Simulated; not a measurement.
Calculated with an electronic-structure code (gas phase, PBE0-D4/def2-TZVP geometries, no zero-point term in ΔE). CBS: MP2 limit from def2 TZ/QZ plus the TZ coupled-cluster correction, frozen cores. This one scheme is used for every species. DFT in def2-TZVPP. B3LYP here is the variant with VWN-RPA as its local correlation; programs differ in this. One conformer a species, not always the lowest.

Consider the substitution at a C–N bond: `NC(O)=S` + `N[SiH3]` → `OC(=S)N[SiH3]` + NH₃.

**Question.** Is it downhill or uphill in electronic energy at CCSD(T)/CBS, and by how much? (An estimate is asked.)

**Answer.** Computed: Downhill: ΔE = -3.7 kcal/mol.

**Question.** What do these levels give: B3LYP-D4, B3LYP, SCS-MP2/def2-TZVPP, HF/def2-QZVPP, MP2/def2-QZVPP, CCSD/CBS(def2)? (Estimate.)

**Answer.** The calculation gave: B3LYP-D4 -2.7, B3LYP -0.7, SCS-MP2/def2-TZVPP -3.3, HF/def2-QZVPP 0.4, MP2/def2-QZVPP -4.0, CCSD/CBS(def2) -2.9 kcal/mol.

Largest T1 diagnostic among the species: 0.016.

In def2-TZVPP, CCSD(T) changes the Hartree–Fock value by −4.1 kcal/mol (the triples alone add −0.8 kcal/mol) and MP2 changes it by −4.4 kcal/mol. The D4 term adds −2.0 kcal/mol with B3LYP and −1.1 kcal/mol with PBE0; it sums over pairs of atoms, weighted by their polarisabilities, and B3LYP, whose exchange is more repulsive, gets the larger term.

Wall-clock times of runs on species here (4 to 10 atoms): PBE0-D4/def2-TZVPP single point (4 runs), 0.46 to 2.9 s each; PBE0-D4/def2-TZVP relaxation (4 runs), 2.4 to 27 s each; MP2/def2-QZVPP single point (2 runs), 14 to 20 s each; CCSD(T)/def2-QZVPP single point (2 runs), 10 to 49 s each. They ran on 2 to 4 threads of various AMD EPYC and Arm Neoverse processors. The hosts were shared, and the program was a development build.
